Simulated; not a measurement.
Species: U IX. Configuration: [Hg] 6p4.

Method: scalar-relativistic Kohn-Sham, SCAN, spin-unpolarised, spherical densities, finite nucleus; meta-GGA in the generalised Kohn-Sham scheme; Fermi nuclear charge, rms radius 5.8571 fm; computed with a radial shooting solver on a logarithmic mesh with Libxc functionals.

Energy parts (hartree):
part                       energy
total                 -27951.6793
kinetic                32831.7649
electron-nucleus      -70378.2182
Hartree                10064.0436
exchange-correlation    -469.2695

Orbitals (lengths in bohr, moments of r in powers of bohr; r(max) is where P^2 peaks):
orbital,occ.,eigenvalue (hartree),r(max),<r^4>,<1/r>
1s,2,-4268.629,0.008129,1.962e-07,122.6
2s,2,-802.8092,0.04828,0.00002683,28.92
2p,6,-667.9403,0.04126,0.00002443,24.16
3s,2,-206.3503,0.1366,0.0009448,10.67
3p,6,-168.7437,0.1393,0.001128,9.325
3d,10,-135.9244,0.1141,0.0008740,8.643
4s,2,-55.89811,0.3044,0.01906,4.650
4p,6,-43.55974,0.3250,0.02643,4.099
4d,10,-31.05552,0.3282,0.03335,3.701
4f,14,-17.85636,0.2857,0.03850,3.355
5s,2,-15.51727,0.6331,0.3418,2.095
5p,6,-11.68545,0.7017,0.5497,1.820
5d,10,-7.57036,0.7880,1.058,1.530
6s,2,-5.29960,1.300,5.949,0.9670
6p,4,-4.18415,1.500,10.22,0.8311

The highest occupied level is 6p at -113.86 eV. For comparison, the ionisation energy in NIST's Atomic Spectra Database is 116 eV (theoretical). In exact Kohn-Sham theory the highest level is minus the ionisation energy; the functional's error, spin-orbit coupling or QED terms that a run lacks, the filling of open shells and the uncertainty of a tabulated value can all part the two.

Beside tabulated values, note that spin-unpolarised runs miss the spin-polarisation part of the exchange energy of open shells, and scalar-relativistic runs lack spin-orbit coupling.

Empty levels of this run are not shown, since the potential may be unsettled where no density lies.

Cost: the calculation behind this needed 0.16 s on one thread (processor not recorded).
